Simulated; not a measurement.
A nudged elastic band was laid between two geometries of C3H9Ga + H4Si (18 atoms, charge 0, multiplicity 1).

These are results of RKS PBE/def2-SVP, not measurements.

| Item | Value |
| --- | --- |
| movable images | 5 |
| climbing image | yes |
| spring | 5.0 eV/Å² |
| optimiser | quadratic models (default) |
| start path | through a guess of the saddle point |
| force threshold | 0.05 eV/Å |
| iteration limit | 60 |
| end points | relaxed |

Initial state:

```xyz
18
Properties=species:S:1:pos:R:3
Ga -0.161 0.503 -0.067
H -0.228 1.409 1.244
C 1.618 0.176 -0.928
H 1.637 -0.863 -1.327
H 1.618 0.821 -1.837
C 2.852 0.464 -0.067
H 3.803 0.319 -0.625
H 2.853 1.507 0.313
H 2.899 -0.196 0.824
C -1.853 -0.021 -0.973
H -2.637 -0.308 -0.243
H -2.241 0.854 -1.537
H -1.714 -0.851 -1.695
Si 0.298 -2.661 1.160
H -0.258 -3.114 -0.156
H 1.790 -2.807 1.186
H -0.333 -3.424 2.289
H -0.041 -1.194 1.364
```

Final state:

```xyz
18
Properties=species:S:1:pos:R:3
Ga 0.018 -0.682 -0.377
H -0.219 1.076 1.438
C 1.610 0.346 -1.026
H 1.807 -0.056 -2.048
H 1.293 1.399 -1.191
C 2.878 0.271 -0.170
H 3.728 0.824 -0.626
H 2.721 0.703 0.841
H 3.214 -0.775 -0.018
C -1.803 -0.233 -1.055
H -2.584 -0.393 -0.285
H -1.869 0.809 -1.427
H -2.040 -0.910 -1.904
Si 0.291 -2.686 0.997
H 0.007 -3.925 0.177
H 1.673 -2.864 1.579
H -0.676 -2.721 2.158
H -0.144 0.434 1.863
```

**Question.** Which bonds break or form, and what moves?

**Answer.** Bonds broken: Ga1–H2, Si14–H18. Bonds formed: Ga1–Si14, H2–H18. C3H9Ga + H4Si becomes C3H11GaSi + H2.

**Question.** Give the energies along the band, and the barrier.

**Answer.** It converged. The highest image is number 2 of 0 to 6, 22.4 kcal/mol above the first end and 21.7 kcal/mol above the last; the last end lies 0.7 kcal/mol above the first. A vibrational analysis at the climbing image gives one clearly imaginary mode, 1011i cm⁻¹, and a faint second one (29i cm⁻¹) that may be numerical noise or a soft torsion: probably a first-order saddle point. The orbitals stay closed-shell, which can raise the energy where a bond breaks towards radicals; this wasn't checked here.

```tsv
image	path coordinate (Å)	energy (kcal/mol)	Ga1–H2 (Å)	Si14–H18 (Å)	Ga1–Si14 (Å)
0	0.00	0.0	1.60	1.52	3.42
1	1.01	2.0	1.60	1.53	3.21
2	2.03	22.4	1.74	1.91	2.68
3	2.77	5.9	2.14	2.54	2.46
4	3.50	1.3	2.42	3.04	2.44
5	4.24	0.8	2.51	3.24	2.45
6	4.98	0.7	2.54	3.27	2.44
```

**Question.** What is the geometry of the highest image?

**Answer.** 
```xyz
18
Properties=species:S:1:pos:R:3
Ga -0.060 -0.096 -0.338
H -0.074 0.632 1.248
C 1.780 0.185 -1.051
H 2.031 -0.691 -1.688
H 1.710 1.052 -1.742
C 2.852 0.417 0.015
H 3.860 0.553 -0.435
H 2.643 1.321 0.624
H 2.931 -0.437 0.720
C -1.932 -0.153 -0.979
H -2.621 -0.333 -0.132
H -2.203 0.811 -1.453
H -2.065 -0.962 -1.723
Si 0.217 -2.386 1.025
H -0.298 -3.308 -0.058
H 1.662 -2.738 1.274
H -0.558 -2.740 2.272
H 0.032 -0.513 1.347
```

Time of the run: 3.7 min on 4 threads of Arm Neoverse V1, on a shared host, peak memory 0.19 GiB.
